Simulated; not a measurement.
Species: Hs5+. Configuration: [Rn] 5f14 6d3. Method: Dirac Kohn-Sham, LDA (Slater exchange, Perdew-Wang correlation), spin-unpolarised, spherical densities, point nucleus; open shells are shared between the two j in proportion to 2j + 1; computed with a radial shooting solver on a logarithmic mesh with Libxc functionals.

Normalised radial functions P(r) = r R(r) (large component), r in bohr:

```
   r/bohr * 6s1/2, o 5f5/2, + 6p3/2 (the largest magnitude, 1.24, reaches the edge; | marks zero, & curves that meet)
0.0004651                             & *
0.0005414                             & *
0.0006253                             & *
0.0007279                             & *
0.0008406                             &  *
0.0009786                             &  *
 0.001139                             &  *
 0.001316                             &  *
 0.001532                             &  *
 0.001783                             &   *
 0.002059                             &   *
 0.002397                             &   *
 0.002769                             &   *
 0.003223                             &   *
 0.003752                             o+  *
 0.004334                             o+  *
 0.005045                             o+  *
 0.005873                             o+ *
 0.006783                             o+ *
 0.007896                             o &
  0.00912                             o*+
  0.01062                             & +
  0.01236                            *o  +
  0.01427                           * o  +
  0.01662                          *  o   +
  0.01919                         *   o   +
  0.02234                        *    o    +
  0.02601                       *     o    +
  0.03004                        *    o   +
  0.03497                         *   |o  +
  0.04071                          *  |o +
  0.04701                             *+o
  0.05473                            +| o*
  0.06321                          +  |  o *
  0.07358                        +    |    o *
  0.08566                       +     |      o*
  0.09893                       +     |     *  o
   0.1152                         +   |  *       o
   0.1341                          * +|            o
   0.1548                      *      | +            o
   0.1803                   *         |     +        o
   0.2082                   *         |       +     o
   0.2424                        *    |       +  o
   0.2821                             | * + o
   0.3258                            &|         *
   0.3793                    o+       |              *
   0.4381             o   +           |             *
     0.51      o          +           |      *
   0.5937   o                 +    *  |
   0.6857  o            *             +
   0.7982    o *                      |        +
   0.9293   *   o                     |                +
    1.073    *       o                |                     +
    1.249         *      o            |                      +
    1.443               *    o        |                    +
     1.68                    *   o    |               +
    1.956                         *o  |          +
    2.258                           & |      +
    2.629                            &|   +
    3.061                             & +
    3.535                             &+
    4.115                             &
    4.752                             &
    5.533                             &
```

6s1/2: eigenvalue -162.08 eV, 5 radial nodes at r = 0.0110, 0.0479, 0.125, 0.271, 0.567 bohr, <r> = 1.02 bohr, 90 % of the charge inside 1.44 bohr. 5f5/2: eigenvalue -102.17 eV, 1 radial node at r = 0.318 bohr, <r> = 0.789 bohr, 90 % of the charge inside 1.20 bohr. 6p3/2: eigenvalue -96.597 eV, 4 radial nodes at r = 0.0509, 0.142, 0.316, 0.686 bohr, <r> = 1.32 bohr, 90 % of the charge inside 1.88 bohr.

Time and hardware: the calculation behind this needed 0.18 s of wall time on one thread (processor not recorded).
